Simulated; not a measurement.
Reactions of FHZn, SMILES `[F][ZnH]`.

Calculated with an electronic-structure code (gas phase, PBE0-D4/def2-TZVP geometries, no zero-point term in ΔE). CCSD(T)/CBS is the MP2 limit (def2-TZVPP, def2-QZVPP) plus CCSD(T) − MP2 in def2-TZVPP, frozen cores. This one scheme is used for every species. DFT in def2-TZVPP. B3LYP here is the variant with VWN-RPA as its local correlation; programs differ in this. For Br, Ge outer-core shells are correlated without core-valence functions, which leaves a few kJ/mol of doubt a bond. Scalar relativity is left out up to krypton. One conformer a species, not always the lowest.

```tsv
reaction	B3LYP-D4 (kJ/mol)	CCSD(T)/def2-SVP (kJ/mol)	RPA@PBE/def2-TZVPP (kJ/mol)	revPBE-D4 (kJ/mol)	CCSD(T)/CBS(def2) (kJ/mol)
`[F][ZnH]` + HBr → `[ZnH][Br]` + H–F	-66	-64	-61	-64	-75
`[F][ZnH]` + `[OH][GeH3]` → `[ZnH][O][GeH3]` + H–F	28	13	19	28	21
`[F][ZnH]` + H₂ → `[ZnH2]` + H–F	72	72	65	70	73
`[F][ZnH]` + `C[SiH2]N` → `C[SiH2][NH][ZnH]` + H–F	52	45	41	45	44
```

Largest T1 diagnostic: 0.018, for `[F][ZnH]`.

Wall times of runs on species here (2 to 10 atoms): CCSD(T)/def2-SVP single point (5 runs), 0.1 to 2 s each on 2 to 4 threads; MP2/def2-QZVPP single point, 18 s on 2 threads. They ran on AMD EPYC 7R13 or Intel Xeon 6975P-C (where recorded). Some hosts were shared with other jobs. The program was a development build.
